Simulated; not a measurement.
Reaction: H2BO2 (SMILES OB[O], doublet) → H2BO2 (SMILES O[B]O, doublet)
Each species at its own B3LYP-D3(BJ)/def2-TZVP minimum, one conformer.

Total energies in hartree. Radicals and triplets start from unrestricted determinants; spin-orbit coupling is neglected. Cores are frozen in correlated methods. No relativity.

```csv
species,HF/cc-pVTZ,CCSD(T)/cc-pVTZ,HF/cc-pVQZ,CCSD(T)/cc-pVQZ,CCSD(T)/cc-pVDZ,CCSDT(Q)/cc-pVDZ
"1: H2BO2 (SMILES [O]BO, doublet)",-175.69662,-176.26463,-175.71033,-176.31867,-176.08535,-176.08735
"2: H2BO2 (SMILES O[B]O, doublet)",-175.68559,-176.27020,-175.69995,-176.32621,-176.08418,-176.08598
```

Work out the isomerisation energy (enthalpy at 298 K, B3LYP-D3(BJ) rigid-rotor harmonic-oscillator terms) in kcal/mol: take Hartree-Fock from cc-pVQZ, extrapolate the CCSD(T) correlation energy as X^-3 (X = 3, 4), and add CCSDT(Q) - CCSD(T) in cc-pVDZ. The further terms named in the bracket sum to +0.00173 hartree. 1 hartree = 627.51 kcal/mol.


Species 1: correlation (64·(-0.60834) - 27·(-0.56801))/37 = -0.63777; step -0.00200; E1 = -175.71033 + (-0.63777) + (-0.00200) = -176.35010
Species 2: correlation (64·(-0.62626) - 27·(-0.58461))/37 = -0.65665; step -0.00180; E2 = -175.69995 + (-0.65665) + (-0.00180) = -176.35840
-1·E1 +1·E2 +0.00173 = -0.00657 hartree = -4.1 kcal/mol.
